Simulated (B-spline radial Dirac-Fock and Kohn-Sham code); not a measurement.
The computed values come from a B-spline atomic structure program: ΔSCF Dirac-Fock with Breit, self-energy and vacuum polarisation, finite nucleus, configuration average. Free atoms and ions in their tabulated ground configurations, energies from the vacuum level.

Q: Order these levels by binding energy, lowest first.
A. Kr⁺ 2s
B. Ge⁺ 2p3/2
C. Db³⁺ 4d3/2
D. Sm³⁺ 3d5/2
E. Hf⁶⁺ 3d5/2
F. Ra⁺ 4p1/2

A: F (1078.2 eV), D (1120.1 eV), B (1236.6 eV), C (1324.9 eV), E (1761.4 eV), A (1943.9 eV).
